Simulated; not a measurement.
Neutral darmstadtium, 110 electrons, occupied as [Rn] 5f14 6d9 7s1 (a chosen configuration; the ground configuration is not known). All-electron calculation, scalar-relativistic Kohn-Sham, r2SCAN, spin-polarised, spherical densities, finite nucleus; open shells are filled with parallel spins first (spin-orbit coupling, left out, can overturn this in heavy ions); meta-GGA in the generalised Kohn-Sham scheme; Fermi nuclear charge, rms radius 6.05 fm (estimated from 0.836 A^(1/3) + 0.57 fm). Program: a radial shooting solver on a logarithmic mesh with Libxc functionals.

Unscreened Slater integrals over Kohn-Sham orbitals (eV). They are taken over the spin-up orbitals.

integral     value
F0(6d,6d)   12.815
F2(6d,6d)   6.6248
F4(6d,6d)   4.3667
F0(6d,7s)   10.572
G2(6d,7s)   3.8712
F0(6d,6p)   15.165
F2(6d,6p)   7.1242
G1(6d,6p)   7.8367
G3(6d,6p)   4.8992
F0(6d,5f)   16.409
F2(6d,5f)   4.5781
F4(6d,5f)   2.2271
G1(6d,5f)   1.5609
G3(6d,5f)   1.3787
G5(6d,5f)   1.1049
F0(7s,7s)   9.4301
F0(7s,6p)   11.584
G1(7s,6p)   1.2619
F0(7s,5f)   12.132
G3(7s,5f)  0.48380
F0(6p,6p)   19.798
F2(6p,6p)   10.819
F0(6p,5f)   23.263
F2(6p,5f)   9.3852
G2(6p,5f)   4.6119
G4(6p,5f)   3.6503
F0(5f,5f)   32.678
F2(5f,5f)   16.624
F4(5f,5f)   11.070
F6(5f,5f)   8.2214

Derived for the open shells (J is the average intra-shell exchange parameter used in DFT+U). 6d: Racah B = F2/49 - 5 F4/441 = 0.08569 eV, C = 35 F4/441 = 0.3466 eV, C/B = 4.04, F4/F2 = 0.659, J = (F2 + F4)/14 = 0.7851 eV.

Timing: the calculation behind this took 0.35 s (wall time) on one thread (processor not recorded).
